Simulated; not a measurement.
A set of 12 reactions (ligand exchange), with CCSD(T)/CBS values in kJ/mol:

```tsv
reaction	ΔE
`C=C[SiH](F)N[SiH2]F` + H–F → `F[SiH2]N[SiH](F)F` + `C=C`	-144.7
`NBO` + HCl → `OBCl` + NH₃	17.3
`[CH3][SnH2][SiH2]Cl` + `N=CO` → `[CH3][SnH2][O]C=N` + `[SiH3]Cl`	1.4
`C[SiH](F)C#N` + PH₃ → `C[SiH](F)P` + `C#N`	23.9
`N=[CH][AlH][CH2][SiH3]` + `OPS` → `OP([SiH3])S` + `[CH3][AlH][CH]=N`	1.3
`CO[BH][ZnH]` + HCl → `Cl[BH][ZnH]` + CH₃OH	47.3
`[NH2][Ta](=[O])([OH])[OH]` + NH₃ → `[NH2][Ta]([NH2])(=[O])[OH]` + H₂O	37.2
`[NH2][SnH2][Cl]` + HBr → `[NH2][SnH2][Br]` + HCl	-7.7
`N=[CH][AlH][CH2][SiH3]` + NH₃ → `[NH2][AlH][CH2][SiH3]` + `C=N`	-107.6
`B[Si](Cl)(Cl)Cl` + HI → `Cl[Si](Cl)(Cl)I` + BH₃	-87.3
`OB(O)CF` + H–F → `OB(F)CF` + H₂O	-36.3
`[CH3][SnH]([F])[Br]` + HCl → `[F][SnH]([Cl])[Br]` + CH₄	-89.8
```

Computed with an electronic-structure code on PBE0-D4/def2-TZVP structures; ΔE is electronic, products minus reactants. CBS: MP2 limit from def2 TZ/QZ plus the TZ coupled-cluster correction, frozen cores. Small cases extrapolate CCSD(T) itself. Functionals use def2-TZVPP. B3LYP here is the variant with VWN-RPA as its local correlation; programs differ in this. def2 core potentials past Kr. For Br, I, Sn, Ta outer-core shells are correlated without core-valence functions, which leaves a few kJ/mol of doubt a bond. Scalar relativity is left out up to krypton. Each species was taken in one conformer, which may not be the lowest.

(1) Give the mean, mean absolute and largest difference (level minus CCSD(T)/CBS, kJ/mol) for: PBE-D4, ωB97X-V, ωB97M-V, B2PLYP, PBE, r2SCAN, PBE0, B3LYP, MP2/def2-TZVPP, SCS-MP2/def2-TZVPP, HF/def2-QZVPP, MP2/def2-QZVPP, MP2/CBS(def2), CCSD/CBS(def2). (Best estimate.)

The largest T1 diagnostic in the set is 0.020, for `[NH2][Ta](=[O])([OH])[OH]` (customary mark 0.02).

CCSD(T)/CBS is a level of theory with its own doubt, and the functionals carry their triple-zeta basis error, so these figures describe this set and don't rank the functionals.

## Answers

(1) The program gave:
| level | mean | mean absolute | largest |
| --- | --- | --- | --- |
| PBE-D4 | 2.7 | 6.6 | 15.3 |
| ωB97X-V | 1.0 | 2.9 | 8.1 |
| ωB97M-V | 1.2 | 2.7 | 5.8 |
| B2PLYP | 0.6 | 4.2 | -10.4 |
| PBE | 2.8 | 6.1 | 17.4 |
| r2SCAN | -0.1 | 4.4 | 8.6 |
| PBE0 | 2.1 | 4.8 | 17.5 |
| B3LYP | 1.4 | 6.2 | 15.2 |
| MP2/def2-TZVPP | 0.5 | 2.7 | -8.0 |
| SCS-MP2/def2-TZVPP | 0.6 | 3.4 | 9.0 |
| HF/def2-QZVPP | -2.5 | 10.6 | -31.4 |
| MP2/def2-QZVPP | -1.1 | 2.5 | -14.7 |
| MP2/CBS(def2) | -2.0 | 3.0 | -19.1 |
| CCSD/CBS(def2) | 0.0 | 1.5 | -4.3 |

Wall times of runs on species here (2 to 14 atoms): PBE-D4/def2-TZVPP single point (40 runs), 0.2 to 4.7 s each on 2 to 4 threads, plus one NVIDIA H100 GPU for one of the runs; wB97X-V/def2-TZVPP single point (40 runs), 0.4 to 15 s each on 2 to 4 threads, plus one NVIDIA H100 GPU for one of the runs; CCSD(T)/def2-TZVPP single point (38 runs), 0.25 s to 9.4 min each on 2 to 4 threads, plus one NVIDIA H100 GPU for 2 of the runs; PBE0-D4/def2-TZVP vibrational analysis (35 runs), 0.8 s to 3.8 min each on 2 to 4 threads. They ran on various AMD EPYC, Arm Neoverse and Intel Xeon processors (where recorded). Some hosts and some GPUs were shared with other jobs. The program was a development build.
